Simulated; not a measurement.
Species: Db II. Configuration: [Rn] 5f14 6d1.75 7s2 6f0.25 (fractional occupations, a model configuration). Method: Dirac Kohn-Sham, OLYP, spin-unpolarised, spherical densities, finite nucleus; open shells fill j = l - 1/2 first; Fermi nuclear charge, rms radius 5.96 fm (estimated from 0.836 A^(1/3) + 0.57 fm); computed with a radial shooting solver on a logarithmic mesh with Libxc functionals.

Normalised radial functions P(r) = r R(r) (large component), r in bohr:

```
   r/bohr * 7s1/2 (the largest magnitude, 0.659, reaches the edge; | marks zero)
 0.001159                             | *
 0.001661                             | *
 0.002362                             | *
 0.003358                             | *
 0.004814                             | *
 0.006845                             | *
 0.009811                             |*
  0.01395                            *|
  0.01999                          *  |
  0.02843                          *  |
  0.04075                           * |
  0.05794                             | *
  0.08239                             |    *
   0.1181                             | *
   0.1679                        *    |
   0.2407                        *    |
   0.3422                             |     *
   0.4905                             |      *
   0.6975                     *       |
   0.9997                *            |
    1.422                             |    *
    2.021                             |                       *
    2.897                             |                          *
    4.119                             |              *
    5.905                             |    *
    8.396                             |*
    12.03                             *
    17.11                             *
    24.53                             *
    34.87                             *
```

7s1/2: eigenvalue -14.056 eV, 6 radial nodes at r = 0.0118, 0.0507, 0.131, 0.284, 0.586, 1.32 bohr, <r> = 2.88 bohr, 90 % of the charge inside 4.18 bohr.

Cost: the calculation behind this took 0.19 s on one thread (processor not recorded).
